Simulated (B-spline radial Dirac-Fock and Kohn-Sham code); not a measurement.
Model: independent-particle rates on relativistic LDA orbitals of the hole state (multipoles up to L = 3, Coulomb Auger matrix elements, transition energies from Dirac-Fock). Program: a B-spline atomic structure program. Free neutral atoms.

Problem. Order these holes by fluorescence yield, smallest first.
A. Xe L2 (2p1/2)
B. Hf L3 (2p3/2)
C. U M5 (3d5/2)
D. Fr L2 (2p1/2)
E. Fl L2 (2p1/2)

Solution. C (0.0449), A (0.0902), B (0.240), D (0.452), E (0.628).

Values without a named source are computed, but for edge energies of neutral atoms, which are taken from tables.
